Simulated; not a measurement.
Reactions of C5H12S (`CCC(C)(C)S`).

Computed with an electronic-structure code on PBE0-D4/def2-TZVP structures; ΔE is electronic, products minus reactants. CCSD(T)/CBS is the MP2 limit (def2-TZVPP, def2-QZVPP) plus CCSD(T) − MP2 in def2-TZVPP, frozen cores. This one scheme is used for every species. DFT in def2-TZVPP. Triplets are unrestricted, without spin–orbit coupling. Each species was taken in one conformer, which may not be the lowest.

```csv
reaction,ωB97X-V (kcal/mol),CCSD/CBS(def2) (kcal/mol),MP2/CBS(def2) (kcal/mol),CCSD(T)/CBS(def2) (kcal/mol)
`CCC(C)(C)S` + H–F → `CC(C)(F)S` + ethane,5.0,8.7,13.5,9.8
`CCC(C)(C)S` → `CCCCSC`,3.5,4.1,5.6,4.8
`CCC(C)(C)S` + `NBCN` → `CNBCN` + `CC(C)(C)S`,6.6,6.9,8.0,7.1
`CCC(C)(C)S` + H₂ → `CCC(C)S` + CH₄,-15.1,-15.6,-12.5,-14.1
`CCC(C)(C)S` → `[CH2]` (triplet) + `CC(C)(C)S`,106.0,100.8,107.0,103.7
`CCC(C)(C)S` + H₂S → `CCS` + `CC(C)S`,3.4,3.8,5.1,4.4
`CCC(C)(C)S` + `OCO` → `CC(O)O` + `CCC(C)S`,-4.0,-3.8,-2.3,-3.2
`CCC(C)(C)S` + H₂ → `CC(C)(C)S` + CH₄,-17.0,-17.7,-15.6,-16.5
`CCC(C)(C)S` + propane → `CCCC(C)(C)CC` + H₂S,-0.8,-0.9,0.0,-0.8
`CCC(C)(C)S` + H₂ → `CC(C)S` + ethane,-13.3,-13.8,-9.8,-11.9
```

Largest T1 diagnostic: 0.011, for `[CH2]` (triplet).

Wall-clock times of runs on species here: PBE0-D4/def2-TZVP vibrational analysis (13 runs), 0.15 s to 5.1 min each. They ran on 2 to 4 threads of various AMD EPYC, Arm Neoverse and Intel Xeon processors (where recorded). Some shared hosts; development build.
